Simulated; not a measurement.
Q: All-electron atom: Fr2+ in [Hg] 6p5 (the NIST ground configuration). All-electron calculation, scalar-relativistic Kohn-Sham, LDA (Slater exchange, Perdew-Wang correlation), spin-polarised, spherical densities, finite nucleus; open shells are filled with parallel spins first (spin-orbit coupling, left out, can overturn this in heavy ions); Fermi nuclear charge, rms radius 5.6951 fm; hard spherical wall at 3 bohr. Program: a radial shooting solver on a logarithmic mesh with Libxc functionals. Some entries of the table are withheld. Estimate them.

orbital  occ.  eigenvalue (eV)  r(max) (bohr)  <r^2> (bohr^2)
1s up       1        -101234.3       0.008963       0.0003060
1s down     1        -101234.2       0.008963       0.0003060
2s up       1        -18525.55        0.05257        0.004605
2s down     1        -18525.52        0.05257        0.004605
2p up       3        -15674.99        0.04427        0.004007
2p down     3        -15674.95        0.04427        0.004007
3s up       1        -4571.896         0.1484         0.02953
3s down     1        -4571.866         0.1484         0.02953
3p up       3        -3768.142         0.1498         0.03105
3p down     3        -3768.109         0.1498         0.03105
3d up       5        -3007.015         0.1221         0.02576
3d down     5        -3006.984         0.1221         0.02576
4s up       1        -1107.697         0.3318          0.1386
4s down     1        -1107.650         0.3318          0.1386
4p up       3        -844.4603         0.3521          0.1600
4p down     3        -844.4092         0.3521          0.1600
4d up       5        -558.5159         0.3563          0.1768
4d down     5        -558.4601         0.3563          0.1767
4f up       7        -247.8778         0.3139          0.1867
4f down     7        -247.8186         0.3139          0.1867
5s up       1        -225.8145         0.7039          0.6307
5s down     1        -225.6904         0.7040          0.6305
5p up       3        -148.0192         0.7831          0.8133
5p down     3        -147.8824         0.7832          0.8125
5d up       5         -62.8022         0.9114           1.237
5d down     5         -62.5737         0.9110           1.232
6s up       1         -33.7534          1.566           2.840
6s down     1         -33.0909          1.563           2.834
6p up       3         -12.9249          1.790           3.346
6p down     2         -12.2006          1.789           3.344
5f up       0           7.9217            (1)           2.632
5f down     0           8.4773            (2)           2.617
6d up       0          16.4306          2.045           3.778
6d down     0          17.1194          2.045           3.782
7s up       0              (3)            (4)           3.901
7s down     0              (5)            (6)           3.906

A: 
(1) 5f up r(max) (bohr): 1.436
(2) 5f down r(max) (bohr): 1.423
(3) 7s up eigenvalue (eV): 45.2869
(4) 7s up r(max) (bohr): 2.334
(5) 7s down eigenvalue (eV): 45.7964
(6) 7s down r(max) (bohr): 2.334

The run behind this took 0.3 s of wall time on one thread (processor not recorded).
